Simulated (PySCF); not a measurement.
**Dipole response of Sg⁸⁵⁺ (seaborgium, charge +85)**

[Ar] 3d3, high-spin 4F determinant. Computed with PySCF 2.14 in an even-tempered Gaussian basis (16 s from 32 bohr⁻², ratio 2.5; 13 p from 42 bohr⁻², ratio 2.5; 7 d from 42 bohr⁻², ratio 2.5; 4 f from 150 bohr⁻², ratio 2.7; 3 g from 230 bohr⁻², ratio 2.7), with scalar relativity by spin-free X2C-1e. Coupled (time-dependent) response in atomic units; α is the mean over directions.

| method | mean α (bohr³) | C₆ (like pair) | S(−4) |
| --- | --- | --- | --- |
| UHF | 0.0004930 | 1.411e-05 | 1.513e-07 |
| PBE0 | 0.0004925 | 1.409e-05 | 1.515e-07 |

S(−4) is the Cauchy moment in α(ω) = α(0) + S(−4) ω² + …

Spin-orbit coupling is absent.

α(iu) at UHF:

| u (hartree) | α(iu) (bohr³) |
| --- | --- |
| 0 | 0.0004929 |
| 8.00 | 0.0004835 |
| 16.0 | 0.0004578 |
| 32.0 | 0.0003826 |
| 48.0 | 0.0003098 |
| 64.0 | 0.0002542 |
| 80.0 | 0.0002144 |
| 120 | 0.0001554 |
| 160 | 0.0001232 |
| 240 | 8.635e-05 |
| 400 | 4.964e-05 |

A single London oscillator, α(iu) = α/(1 + u²/ω²), gives C₆ = (3/4) ω α². Matching the computed C₆ needs ω = 4 × 1.411e-05 / (3 × 0.0004930²) = 77.4 hartree.

For an ion, C₆ is the dispersion term alone; charge-induced terms of lower order in 1/R come first.

Spin-orbit coupling is strong in this species (close to jj coupling), so the high-spin LS determinant is a model state, not a physical level.
